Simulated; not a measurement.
All-electron atom: Ti IV in [Ar] 3d1. All-electron calculation, scalar-relativistic Kohn-Sham, PBE, spin-unpolarised, spherical densities, point nucleus. Program: a radial shooting solver on a logarithmic mesh with Libxc functionals.

X-ray form factor f0, the Fourier transform of the density (f0(0) = 19):

sin(theta)/lambda (1/angstrom)  f0 (electrons)
0.05                                    18.764
0.1                                     18.091
0.15                                    17.073
0.2                                     15.836
0.25                                    14.505
0.3                                     13.188
0.4                                     10.878
0.5                                      9.173
0.6                                      8.020
0.8                                      6.672
1                                        5.748
1.25                                     4.657
1.5                                      3.664
2                                        2.296

The calculation behind this took 0.06 s of wall time on one thread (processor not recorded).
